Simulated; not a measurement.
Reactions of GaH5N2, SMILES `[NH2][GaH][NH2]`.

Gas-phase electronic energies from the program, PBE0-D4/def2-TZVP geometries. CCSD(T)/CBS adds triple-zeta CCSD(T) − MP2 to the extrapolated MP2 energy (def2 sets, frozen cores). This one scheme is used for every species. For Ga, Ge outer-core shells are correlated without core-valence functions, which leaves a few kJ/mol of doubt a bond. Scalar relativity is left out up to krypton. Each species was taken in one conformer, which may not be the lowest.

Task: Order these by ΔE at CCSD(T)/CBS, lowest first. (Best estimate.)
A. `[NH2][GaH][NH2]` + `O[SiH2][O][GeH2][OH]` → `[NH2][GaH][O][SiH2]O` + `[NH2][GeH2][OH]`
B. `[NH2][GaH][NH2]` + `[AlH3]` → `[NH2][GaH][AlH2]` + NH₃
C. `[NH2][GaH][NH2]` + `CO[SiH2]S[SiH2]OC` → `C[O][Ga]([NH2])[NH2]` + `CO[SiH2]S[SiH3]`
D. `[NH2][GaH][NH2]` + `CC` → `C[CH2][GaH][NH2]` + NH₃
E. `[NH2][GaH][NH2]` + `C#C[SiH2][AlH2]` → `[NH2][GaH][AlH2]` + `C#C[SiH2]N`
F. `[NH2][GaH][NH2]` + `O[SiH2]N[SiH2][AlH2]` → `[NH2][GaH][AlH2]` + `N[SiH2]N[SiH2]O`
G. `[NH2][GaH][NH2]` + `CB1C=N1` → `[NH2][GaH2]` + `NCB1C=N1`
H. `[NH2][GaH][NH2]` + `CCC(C)F` → `C[CH](F)[GaH][NH2]` + `CCN`

Result: F (-0.55 eV), E (-0.31 eV), A (+0.03 eV), B (+0.15 eV), C (+0.48 eV), D (+0.56 eV), H (+1.29 eV), G (+1.44 eV).

Largest T1 diagnostic: 0.015, for `[NH2][GaH][AlH2]`.

Wall-clock times of runs on species here (4 to 17 atoms): PBE0-D4/def2-TZVP relaxation (22 runs), 1.1 s to 9 min each on 2 to 4 threads, plus one NVIDIA H100 GPU for 2 of the runs; PBE0-D4/def2-TZVP vibrational analysis (16 runs), 6 s to 8.5 min each on 2 to 4 threads. They ran on various AMD EPYC, Arm Neoverse and Intel Xeon processors (where recorded). Some hosts and some GPUs were shared, and the program was a development build.
